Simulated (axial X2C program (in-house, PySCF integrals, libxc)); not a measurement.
## A run on BeHs without results

A two-component calculation with an axial X2C code built on PySCF integrals.

Input and command:
```json
{"zs": [108, 4], "q": 0, "bas": ["dyall-acv3z", "dyall-acv3z"], "r0": 2.36, "eom": "ee", "thr": -2.0, "nmax": 88}
```
```bash
python soeom.py task.json out
```

Keys: zs atomic numbers; q charge; bas basis sets; r0 starting distance in Å; eom kind of EOM run; thr threshold in hartree for freezing inner shells (an s shell follows its p shell); nmax most natural virtual spinors.

Outcome:

The program refused: none of the low determinants of the reference species is a closed shell, which the EOM method needs.
